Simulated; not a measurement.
Reactions of `O[Si](O)(F)[SiH3]`.

Program: an electronic-structure code. Geometries: PBE0-D4/def2-TZVP. ΔE: electronic, gas phase. CCSD(T)/CBS is the MP2 limit (def2-TZVPP, def2-QZVPP) plus CCSD(T) − MP2 in def2-TZVPP, frozen cores. This one scheme is used for every species. No spin–orbit coupling; open shells (•) take unrestricted orbitals. For Sc, Se outer-core shells are correlated without core-valence functions, which leaves a few kJ/mol of doubt a bond. Scalar relativity is left out up to krypton. One conformer a species, not always the lowest.

(1) Order these by ΔE at CCSD(T)/CBS, lowest first. (Estimate.)
A. `O[Si](O)(F)[SiH3]` + `N[SiH2]F` → `F[SiH2]N[SiH3]` + `O[SiH](O)F`
B. `O[Si](O)(F)[SiH3]` + `[SiH3]`• → `O[Si](O)(F)[SiH2]`• + SiH₄
C. `O[Si](O)(F)[SiH3]` + `CC(=O)O[SiH3]` → `C[Si](O)(F)[SiH3]` + `O=C(O)O[SiH3]`
D. `O[Si](O)(F)[SiH3]` + `N=C(O)[SiH2][SeH]` → `N=C(O)[SiH2][SiH3]` + `O[Si](O)(F)[SeH]`
E. `O[Si](O)(F)[SiH3]` + `N[SiH2][SiH2][SiH3]` → `O[SiH](O)[SiH3]` + `N[SiH](F)[SiH2][SiH3]`
F. `O[Si](O)(F)[SiH3]` + `[F][Sc]([F])[Cl]` → `O[Si](F)([SiH3])Cl` + `[OH][Sc]([F])[F]`

Largest T1 diagnostic: 0.017, for `[OH][Sc]([F])[F]`.

Answers

(1) A (-0.66 eV), D (-0.25 eV), B (-0.13 eV), E (+0.12 eV), F (+0.48 eV), C (+1.05 eV).

Wall times of runs on species here: CCSD(T)/def2-TZVPP single point (19 runs), 1 s to 4.8 min each. They ran on 2 to 4 threads of various AMD EPYC, Arm Neoverse and Intel Xeon processors (where recorded), plus one NVIDIA H100 GPU for 4 of the runs. Some shared hosts and GPUs; development build.
